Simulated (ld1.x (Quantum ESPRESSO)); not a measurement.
## Transferability test, PAW potential for iron (Fe)

iron, PAW, made with ld1.x (Quantum ESPRESSO) 7.5 (PBE, scalar-relativistic). Core [Ne], reference 3s2 3p6 3d6 4s0 4p0 (charge +2). Waves: 3s (bound): rcut 1.10, rcutus 1.45 bohr; 4s (bound, empty): rcut 1.10, rcutus 1.45 bohr; 3p (bound): rcut 1.30, rcutus 1.50 bohr; 4p (bound, empty): rcut 1.30, rcutus 1.50 bohr; 3d (bound): rcut 1.40, rcutus 1.70 bohr; 3d channel at -1.4 Ry: rcut 1.40, rcutus 1.70 bohr; 4f channel at 0.4 Ry: rcut 1.25, rcutus 1.30 bohr; 4f channel at 1.4 Ry: rcut 1.25, rcutus 1.30 bohr. Local part: all-electron potential smoothed inside 1.25 bohr (lloc = -1). Core correction: Bessel-smoothed model core, default radius (core density twice the valence density). Augmentation charge: PSQ, radius 1.00 bohr.

Energies are relative to the spin-unpolarised reference configuration 3s2 3p6 3d6 4s0 4p0; without spin polarisation the order of configurations can differ from experiment.

Its overlap operator is not positive definite in a basis up to 400 Ry (lowest eigenvalue p -0.54), so the file is unfit for use: the generalised eigenproblem breaks down once the basis is large enough, and its test numbers describe a broken file.

```
valence configuration  charge  ΔE all-electron (eV)  error AE − PS (meV)
  3s2 3p6 3d6 4s2 4p0       0               -24.932                  +29
  3s2 3p6 3d6 4s1 4p0      +1               -16.203                  +11
  3s2 3p6 3d5 4s0 4p0      +3                34.223                  +11
  3s2 3p6 3d7 4s1 4p0       0               -25.723                 +2.2
  3s2 3p6 3d6 4s1 4p1       0               -20.827                  +18
  3s2 3p6 3d5 4s2 4p1       0               -16.185                 +127
  3s2 3p6 3d5 4s2 4p0      +1               -10.726                 +143
```

Levels in the configuration 3s2 3p6 3d6 4s1 4p0:

```
level  all-electron (eV)  pseudo (eV)
   3s           -102.543     -102.503
   3p            -68.582      -68.543
   3d            -15.956      -15.929
   4s            -12.328      -12.345
```

The ghost test of this file was not conclusive.

The run behind this needed 2.8 s on one thread (processor not recorded).
